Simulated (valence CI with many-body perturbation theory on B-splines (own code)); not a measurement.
Results of a calculation; reference values are marked as such.
**Hyperfine factors and g values of Md LII**

Method: relativistic CI+MBPT: four valence electrons over a frozen Dirac-Fock core [Kr] 4d10, radial functions for each j: 8 s, 8 p, 9 d, 9 f, 6 g, 3 h, 2 i, with the one-electron correlation potential Σ1, the two-electron term Σ2, the three-electron term Σ3, Breit, model QED; selected CI, second order for the rest (own B-spline code, finite nucleus).

The last digits are not significant, and no measured levels were compared; by estimate large intervals hold to a few tenths of a per cent, small ones and those within an open d or f shell to about a per cent. Core correlation moves these levels by up to 12000 cm⁻¹, and in measured spectra 5 to 20 % of such shifts remained as error; rates that hang on mixing are uncertain with them. Only levels of the ground parity were solved; by the run's estimate the other parity begins above the list, which can be wrong where configurations are misplaced.

A/g_I is the dipole constant over the nuclear g factor μ/I (μ in nuclear magnetons, uniformly magnetised nucleus), B/Q the quadrupole constant per barn. Both hold the static response of the core; the bare values leave it out. Large factors of s and p1/2 electrons are usually good to 5 to 10 %; those of open d and f shells near neutrality can be off by tens of per cent, and small factors of p3/2, d and f electrons come from cancelling terms and can be off by a factor of two or in sign, in half-filled shells by more. B is blank for J = 1/2, where it vanishes, and for nearly pure S terms. Energies count from the lowest level. Levels with J = 0 are left out.

Levels are named by their leading jj configuration (3d3/2^4 stands for four electrons in 3d with j = 3/2), which in mixed levels can hold well under half, so a name can repeat and another be missing. Letters in brackets count levels of one name in rising energy.

```
                    Level  E (cm⁻¹)      g  A/g_I (MHz)  A/g_I bare  B/Q (MHz/b)  B/Q bare
            (4f5/2^4) J=4         0  0.774        19300       18700       -14500    -13200
            (4f5/2^4) J=2     51088  0.854        18400       18300        12500     11500
  (4f5/2^3 4f7/2) J=5 [a]    164850  0.941        14700       14800       -10200     -9370
  (4f5/2^3 4f7/2) J=4 [a]    194870  0.948        15400       15600       -13800    -12500
  (4f5/2^3 4f7/2) J=1 [a]    206700  0.260        36100       33800         2890      2600
  (4f5/2^3 4f7/2) J=6 [a]    210180  0.965        14500       14700         -523      -570
      (4f5/2^3 4f7/2) J=7    218560  0.981        14300       14600         9880      8800
  (4f5/2^3 4f7/2) J=3 [a]    220860  0.951        15400       15600       -12700    -11500
      (4f5/2^3 4f7/2) J=8    224050  0.994        14000       14400        20500     18300
  (4f5/2^3 4f7/2) J=2 [a]    224370  0.775        20000       19500        -6230     -5560
  (4f5/2^3 4f7/2) J=3 [b]    231010  1.062        11400       11900        15000     13600
  (4f5/2^3 4f7/2) J=2 [b]    242710  1.301         5380        6950        -5760     -5470
  (4f5/2^3 4f7/2) J=5 [b]    262510  1.048        12200       12800         2640      2080
  (4f5/2^3 4f7/2) J=4 [b]    292940  1.112        10400       11200        20300     18200
  (4f5/2^3 4f7/2) J=1 [b]    315960  1.492        -2840        -931         5340      4790
  (4f5/2^3 4f7/2) J=4 [c]    336020  1.087        11200       11900         3690      3210
  (4f5/2^3 4f7/2) J=6 [b]    341480  1.049        12400       13000        20100     18000
(4f5/2^2 4f7/2^2) J=6 [a]    359200  1.008        12500       12800        -4630     -4260
  (4f5/2^3 4f7/2) J=5 [c]    362820  1.115        11000       11900        31200     28300
  (4f5/2^3 4f7/2) J=2 [c]    365710  1.260         5190        6420        14300     12900
  (4f5/2^3 4f7/2) J=3 [c]    366060  1.146         9200       10100         2450      2080
(4f5/2^2 4f7/2^2) J=7 [a]    383500  1.044        12000       12500         2000      1670
(4f5/2^2 4f7/2^2) J=8 [a]    395220  1.058        11900       12500        10500      9210
(4f5/2^2 4f7/2^2) J=4 [a]    401810  0.996        13900       14300       -13400    -12100
(4f5/2^2 4f7/2^2) J=5 [a]    405600  1.069        10800       11300        -4140     -3920
(4f5/2^2 4f7/2^2) J=2 [a]    410010  0.976        14000       14300         2680      2330
(4f5/2^2 4f7/2^2) J=3 [a]    413240  0.956        14500       14600       -10300     -9360
(4f5/2^2 4f7/2^2) J=1 [a]    423020  1.008        13700       14100        -1750     -1640
(4f5/2^2 4f7/2^2) J=2 [b]    426780  1.305         3620        4970         1070       961
    (4f5/2^2 4f7/2^2) J=9    428830  1.030        12500       13000        30400     27500
(4f5/2^2 4f7/2^2) J=8 [b]    432920  1.008        13100       13400        16100     14600
(4f5/2^2 4f7/2^2) J=4 [b]    436440  1.196         6970        7940         2750      2230
(4f5/2^2 4f7/2^2) J=5 [b]    444420  1.036        12900       13400        -4540     -4110
(4f5/2^2 4f7/2^2) J=6 [b]    446340  1.030        12500       13000          366       296
(4f5/2^2 4f7/2^2) J=2 [c]    446630  0.726        22500       21900         1310      1360
(4f5/2^2 4f7/2^2) J=4 [c]    456440  1.054        10400       10800        15200     13900
(4f5/2^2 4f7/2^2) J=3 [b]    457140  1.132         8650        9360         9050      8210
(4f5/2^2 4f7/2^2) J=7 [b]    457250  1.037        12700       13200         9420      8510
```

Timing: the calculation behind this took 4.2 min on one thread of Arm Neoverse V1. The host was shared with other jobs, which can slow a run.
